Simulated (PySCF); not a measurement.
Spinor energies of Sg⁸⁹⁺ (seaborgium, charge +89)

Start: [Ne] 3s2 3p5; 3p1/2 filled at m_j = -1/2, +1/2; 3p3/2 filled at m_j = -1/2, +1/2, +3/2. Calculated with PySCF 2.14 in an even-tempered Gaussian basis (17 s from 41 bohr⁻², ratio 2.4; 15 p from 53 bohr⁻², ratio 2.4; 4 d from 180 bohr⁻², ratio 2.6; 4 f from 270 bohr⁻², ratio 2.6): generalised Hartree-Fock with the X2C-1e Hamiltonian and a Gaussian nucleus; one run each with spin-orbit coupling (SO) switched off, then screened by Boettger's factors.

```
spinor shell  electrons  ε, spin-free (eV)  ε, screened SO (eV)  weight of nominal j (screened SO)  rms radius, screened SO (bohr)
       1s1/2          2          -174885.6            -174678.4                              1.000                          0.0120
       2s1/2          2           -41702.9             -41635.8                              1.000                          0.0487
       2p1/2          2           -34531.6             -40693.9                              1.000                          0.0401
       3s1/2          2           -16387.0             -16366.2                              1.000                           0.120
       3p1/2          2           -14349.8             -15995.7                              1.000                           0.113
       3p3/2          3           -14349.8             -13811.7                              1.000                           0.131
```

Question: Where does 2p3/2 lie, and what is the 2p spin-orbit splitting (screened SO)?

Answer: At -32612.3 eV, 8081.6 eV above 2p1/2.

```csv
quantity,spin-free,screened SO
E (hartree),-29381.25388,-29627.60175
M_J,3/2,3/2
⟨J²⟩,3.750,3.750
⟨L²⟩,2.000,2.262
⟨S²⟩,0.750,1.013
```

Each row is a mean over spinors that exchange with the open shell spreads, by up to 43.938 eV (3s1/2).

Breit and QED terms are absent; they matter most for the inner s and p1/2 levels.

Densities and radii are taken from the X2C orbitals without a picture-change correction, which distorts them close to the nucleus.

Without spin-orbit coupling the j labels of p, d and f shells carry no meaning; the spin-free column gives the mean over the occupied spinors of each nl shell.
